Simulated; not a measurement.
One elementary step

Start structure (CH₆ClFSi, singlet), relaxed at PBE0-D4/def2-TZVP:

| atom | x (Å) | y (Å) | z (Å) |
| --- | --- | --- | --- |
| Si1 | -0.5286 | -0.3507 | -0.9143 |
| Cl2 | 0.9625 | 0.8998 | -1.6716 |
| H3 | -0.6388 | -1.4626 | -1.8872 |
| H4 | -1.7737 | 0.4509 | -0.9116 |
| C5 | -0.0405 | -0.9188 | 0.7785 |
| H6 | 1.0088 | 2.0983 | 0.1806 |
| F7 | 0.8479 | 2.3959 | 1.0480 |
| H8 | -0.8170 | -1.5728 | 1.1852 |
| H9 | 0.8976 | -1.4763 | 0.7458 |
| H10 | 0.0817 | -0.0637 | 1.4465 |

The step: CH₅ClSi ([CH3][SiH2][Cl]) + HF → CH₅FSi ([CH3][SiH2][F]) + HCl; bonds formed: Si1–F7, Cl2–H6; bonds broken: Si1–Cl2, H6–F7. Basis: def2-TZVPP and def2-QZVPP; cores frozen in the correlated methods. Extrapolation: Hartree–Fock as exp(−7.88 √X), correlation as X^−2.97. Energies below are by CCSD(T) at an estimated basis limit (MP2 extrapolated from triple and quadruple zeta, plus CCSD(T) − MP2 in triple zeta).

Q: What are the electronic barrier and the energy of the step, from the start structure to the end structure? (Judge from chemistry; the value comes from the calculation.)

A: By the calculation: Barrier 1.383 eV; step energy -0.321 eV (downhill); reverse barrier, their difference, 1.704 eV. Barrier and step energy count from the start structure, the reverse barrier from the end structure.

The saddle point: One imaginary mode of 379i cm⁻¹.
```csv
pair,start (Å),saddle (Å),end (Å)
Si1–F7,3.65,1.96,1.62
Cl2–H6,2.21,1.66,1.29
Si1–Cl2,2.09,2.44,4.26
H6–F7,0.93,1.05,1.97
```

Zero-point energy (harmonic, PBE0-D4): ZPE is 1.821 eV at the start and 1.778 eV at the saddle, so the barrier goes from 1.383 to 1.340 eV.

The T1 diagnostic stays at or below 0.011.

Labels in which every atom is bracketed show which atoms are joined, not bond orders.

For scale, one of the runs: CCSD(T)/def2-TZVPP, 230 basis functions, launched by `dft run in.yaml --threads 4 --pin off --events-out ev --progress --plain --max-ram 9574MiB`. Hardware: 4 CPU threads of an AMD EPYC, shared host. Wall time 2.7 min; peak host memory 3.8 GiB.
